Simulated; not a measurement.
Values are calculated unless marked as measured or tabulated.
All-electron atom: Ac3+ in [Rn]. Level of theory: Dirac Kohn-Sham, LDA (Slater exchange, Perdew-Wang correlation), spin-unpolarised, spherical densities, finite nucleus; Fermi nuclear charge, rms radius 5.6697 fm (a radial shooting solver on a logarithmic mesh with Libxc functionals).

Unscreened Slater integrals over Kohn-Sham orbitals (hartree). Large and small components are both included.

F0(6p3/2,6p3/2): 0.45331
F2(6p3/2,6p3/2): 0.24915
F0(6p3/2,6p1/2): 0.47690
G2(6p3/2,6p1/2): 0.24987
F0(6p3/2,6s1/2): 0.49718
G1(6p3/2,6s1/2): 0.29909
F0(6p3/2,5d5/2): 0.55219
F2(6p3/2,5d5/2): 0.18322
G1(6p3/2,5d5/2): 0.055442
G3(6p3/2,5d5/2): 0.052759
F0(6p1/2,6p1/2): 0.50667
F0(6p1/2,6s1/2): 0.53294
G1(6p1/2,6s1/2): 0.36532
F0(6p1/2,5d5/2): 0.60709
G3(6p1/2,5d5/2): 0.079803
F0(6s1/2,6s1/2): 0.56530
F0(6s1/2,5d5/2): 0.66260
G2(6s1/2,5d5/2): 0.12553
F0(5d5/2,5d5/2): 0.92314
F2(5d5/2,5d5/2): 0.48889
F4(5d5/2,5d5/2): 0.33183

Cost: the calculation behind this took 0.22 s of wall time on one thread (processor not recorded).
